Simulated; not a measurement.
Computed with an electronic-structure code on PBE0-D4/def2-TZVP structures; ΔE is electronic, products minus reactants. CCSD(T)/CBS adds triple-zeta CCSD(T) − MP2 to the extrapolated MP2 energy (def2 sets, frozen cores). DFT in def2-TZVPP. B3LYP here is the variant with VWN-RPA as its local correlation; programs differ in this. One conformer a species, not always the lowest.

Consider the redistribution: `B[SiH](F)CC` + `CB(C)C[SiH3]` → `BB(C)C[SiH3]` + `CC[SiH](C)F`.

```csv
level,ΔE (kJ/mol),difference from CCSD(T)/CBS
PBE-D4,-14.5,-0.7
r2SCAN-D4,-16.5,-2.7
PBE0-D4,-14.3,-0.5
ωB97X-V,-14.2,-0.4
ωB97M-V,-16.2,-2.4
PBE0,-13.7,0.1
B3LYP,-14.4,-0.6
MP2/def2-TZVPP,-14.6,-0.8
HF/def2-QZVPP,-11.6,2.2
CCSD/CBS(def2),-13.6,0.2
CCSD(T)/CBS,-13.8,0
```

Largest T1 diagnostic among the species: 0.011.

CCSD(T)/CBS has its own doubt, a few kJ/mol and more with outer-core shells, so smaller differences from it don't rank the levels.

Wall times of runs on species here: CCSD(T)/def2-TZVPP single point (4 runs), 75 s to 19 min each. They ran on 4 threads of various AMD EPYC and Arm Neoverse processors. Shared hosts; development build.
